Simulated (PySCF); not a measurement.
Positional isomers: silole methyl+methyl+methyl+methyl. All species are isolated molecules in the gas phase. Strings in code marks are SMILES.

Computed with PySCF 2.14.0 with PBE-D3(BJ)/def2-TZVP // B3LYP-D3(BJ)/def2-SVP. Delta-SCF ions had no search for a lower state. Excitations are Tamm–Dancoff values on a coarser integration grid. The basis has no diffuse functions, so Rydberg states are missing or too high.

```csv
species,S1–T1 gap (TDA) (eV),HOMO–LUMO gap (eV),vertical ionisation energy (Delta-SCF) (eV)
`CC1=C(C)C(C)=C(C)[SiH2]1`,1.51,3.12,7.44
`CC1=C(C)[Si](C)(C)C=C1`,1.61,(withheld),(withheld)
`C1=C([Si@@H](C)C(C)=C1C)C`,1.53,3.14,(withheld)
`CC1=CC=C(C)[Si]1(C)C`,1.67,3.12,7.57
`[Si@@H]1(C(=C(C(C)=C1)C)C)C`,1.54,3.19,7.61
`C1=C(C=C([Si]1(C)C)C)C`,1.64,(withheld),7.71
`CC1=C[Si](C)(C)C=C1C`,1.65,(withheld),7.81
```

### Question
Complete the blanks.

### Answer

- `CC1=C(C)[Si](C)(C)C=C1`, HOMO–LUMO gap (eV): 3.22
- `CC1=C(C)[Si](C)(C)C=C1`, vertical ionisation energy (Delta-SCF) (eV): 7.68
- `C1=C([Si@@H](C)C(C)=C1C)C`, vertical ionisation energy (Delta-SCF) (eV): 7.50
- `C1=C(C=C([Si]1(C)C)C)C`, HOMO–LUMO gap (eV): 3.26
- `CC1=C[Si](C)(C)C=C1C`, HOMO–LUMO gap (eV): 3.28
